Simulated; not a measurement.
The numbers below are computed, except where a source is named.
Coulomb parameter of the 6d shell of the bohrium ion Bh2+ in the model configuration [Rn] 5f14 6d4 7s1, as a second difference U = [E(n + 1) + E(n - 1) - 2 E(n)] / (1)^2 with all orbitals relaxed. "Bare": the charge of the atom changes with n. "Screened": the 7s shell takes up the change at fixed total charge, which measures U(6d,6d) + U(7s,7s) - 2 U(6d,7s). Code: a radial shooting solver on a logarithmic mesh with Libxc functionals. Model: scalar-relativistic Kohn-Sham, PBEsol, spin-unpolarised, spherical densities, point nucleus.

case             configuration  E - E(n) (eV)
start        [Rn] 5f14 6d4 7s1          0.000
bare +1      [Rn] 5f14 6d5 7s1        -16.727
bare -1      [Rn] 5f14 6d3 7s1         26.907
screened +1      [Rn] 5f14 6d5          1.509
screened -1  [Rn] 5f14 6d3 7s2         -1.108

U(bare) = 10.180 eV, U(screened by 7s) = 0.401 eV, against the Slater integral F0(6d,6d) = 12.509 eV with frozen orbitals.

Timing: 5 timed runs behind this needed 0.2 to 0.21 s of wall time each (median 0.21 s), on one thread (processor not recorded).
